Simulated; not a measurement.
Molecule: C2H6, net charge 1, doublet state. It need not be the lowest isomer of its formula. 
Coordinates optimised at B3LYP-D3(BJ)/def2-TZVP:
```xyz
8

C     -0.0006    -0.0015     0.9919
C      0.0006     0.0015    -0.9919
H      1.0753     0.0025     1.1337
H     -0.5423     0.9279     1.1342
H     -0.5349    -0.9357     1.1313
H      0.5349     0.9357    -1.1313
H     -1.0753    -0.0025    -1.1337
H      0.5423    -0.9279    -1.1342
```
Charge +1, spin multiplicity 2.

Property: vertical electron affinity (to the singlet state of charge +0; a negative value means that the extra electron is unbound and the number depends on the basis; each state is the SCF solution reached for its spin; the molecule has degenerate orbitals, so one determinant may break the symmetry), in eV. Valence correlation only, unless marked. UHF or UKS for open shells. Spin-orbit coupling is left out. Non-relativistic. CBS(X,Y): correlation extrapolated as X^-3; Hartree-Fock from the larger set. [CCSD(T)-MP2]/basis is that difference in the basis named.

```
level                                                          program  vertical electron affinity (eV)
-------------------------------------------------------------  -------  -------------------------------
RI-MP2/CBS(def2-TZVPPD,def2-QZVPPD)+[CCSD(T)-MP2]/def2-TZVPPD  unnamed                                …
```

**Question.** Complete the blanks.

**Answer.** 
- RI-MP2/CBS(def2-TZVPPD,def2-QZVPPD)+[CCSD(T)-MP2]/def2-TZVPPD, vertical electron affinity (eV): 10.09
